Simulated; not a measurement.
def2 core potentials replace the inner electrons of Sn.

Z-matrix (Å, degrees):
```
Si
H 1 1.5136
Si 1 2.3535 2 107.74
H 3 1.5132 1 108.50 2 60.83
Si 1 2.3545 2 108.73 3 120.84
H 5 1.5099 1 109.37 2 59.78
H 5 1.5101 6 107.82 1 119.35
Sn 3 2.5925 4 109.39 1 118.16
H 8 1.7342 3 110.35 4 59.89
H 8 1.7350 9 108.00 3 120.53
Sn 3 2.5953 4 109.46 1 -122.00
H 11 1.7390 3 108.59 4 -60.95
Si 11 2.5915 12 111.51 3 -119.61
H 13 1.5091 11 110.43 12 -64.54
H 13 1.5094 14 107.91 11 -120.03
Sn 13 2.5911 14 110.29 15 -121.22
H 16 1.7384 13 110.54 14 64.05
Si 8 2.5958 9 109.71 10 118.24
H 18 1.5132 8 108.18 9 -58.56
Si 18 2.3528 19 109.06 8 118.47
H 20 1.5091 18 109.36 19 -56.66
H 20 1.5095 21 108.03 18 -120.21
Si 18 2.3547 19 108.27 20 120.30
H 23 1.5096 18 109.30 19 59.70
H 23 1.5101 24 107.79 18 118.86
Sn 20 2.5952 21 109.36 22 -118.66
H 26 1.7383 20 109.92 21 55.29
Si 26 2.5918 27 110.25 1 121.06
H 28 1.5133 26 108.62 27 60.73
Sn 28 2.5935 29 109.56 26 -115.36
H 30 1.7386 28 110.96 29 -59.85
Sn 28 2.5937 29 110.56 26 121.30
H 32 1.7360 28 109.99 29 -54.66
H 32 1.7363 33 107.82 28 -120.86
```
Charge 0, spin multiplicity 1.

Question: What is the computed total energy, HOMO and HOMO–LUMO gap (unnamed code with PBE0-D3(BJ)/def2-SVP // PBE-D3(BJ)/def2-SVP)?

Answer: 
The total energy comes out as -98296.84 eV and the HOMO is -7.01 eV. The HOMO–LUMO gap comes out as 5.75 eV.
